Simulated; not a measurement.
Task: Coulomb parameter of the 4d shell of the ruthenium ion Ru2+ in the model configuration [Kr] 4d4.5 5s1.5, as a second difference U = [E(n + 0.5) + E(n - 0.5) - 2 E(n)] / (0.5)^2 with all orbitals relaxed. "Bare": the charge of the atom changes with n. "Screened": the 5s shell takes up the change at fixed total charge, which measures U(4d,4d) + U(5s,5s) - 2 U(4d,5s). Calculated with a radial shooting solver on a logarithmic mesh with Libxc functionals: scalar-relativistic Kohn-Sham, PBE, spin-unpolarised, spherical densities, finite nucleus; Fermi nuclear charge, rms radius 4.4809 fm. Estimate both.

Result: U(bare) = 13.130 eV, U(screened by 5s) = 1.962 eV, against the Slater integral F0(4d,4d) = 17.048 eV with frozen orbitals.

Cost: 5 timed runs behind this took 0.13 to 0.16 s of wall time each (median 0.13 s), on one thread (processor not recorded).
